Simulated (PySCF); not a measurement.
[Sm(CN)2]+ at several levels of theory

Computed with PySCF 2.14.0 (density fitting, no spin-orbit coupling) at the geometry relaxed with PBE0:

```xyz
5
[Sm(CN)2]+ (singlet in the valence; each metal's 4f electrons, 5 of them, lie in its core potential, out of spins and levels)
Sm    0.0000    0.0000   -0.6036
C     1.8931    0.0000    0.6987
N     2.8944    0.0000    1.3008
C    -1.8931    0.0000    0.6987
N    -2.8944    0.0000    1.3008
```

```csv
level,basis,state,HOMO (eV),gap (eV),charge on Sm1 (e),population of f-type functions on Sm1 (polarisation alone where 4f lies in the core),dipole about the centre of mass (D),largest force component (eV/Å)
PBE0,"Sm lcecp-1-SVP with ECP51, C def2-SVP, N def2-SVP",singlet,-14.06,5.58,1.62,0.04,8.29,0.01
revPBE,the same,singlet,-12.37,3.25,1.48,0.03,7.65,1.72
PBE0,"Sm lcecp-1-TZVP with ECP51, C def2-TZVP, N def2-TZVP",singlet,-14.04,5.57,1.90,0.03,8.41,0.76
```

In the lcecp rows the 4f levels are missing from HOMO and gap, and the state counts the valence alone.

Charges are Mulliken's, which hang on the basis. The relaxation used the grid (50, 194), these runs (75, 302) or, all-electron (x2c bases, spin-free X2C Hamiltonian), (99, 590).

Question: What does TPSSh with Sm lcecp-1-SVP with ECP51, C def2-SVP, N def2-SVP give here?

Answer: state singlet, HOMO (eV) -13.20, gap (eV) 4.48, charge on Sm1 (e) 1.62, population of f-type functions on Sm1 (polarisation alone where 4f lies in the core) 0.03, dipole about the centre of mass (D) 8.14, largest force component (eV/Å) 0.62. Time: 4.8 s on 2 threads of Arm Neoverse V2, with other jobs on the host, from an already converged density.

In the first row's basis the gap widens with exact exchange: 3.2 eV for revPBE (none); 4.5 to 5.6 eV for TPSSh, PBE0 (a fixed share).

An lcecp potential fixes the number of 4f electrons, so in runs with it no electron can move into or out of that shell.
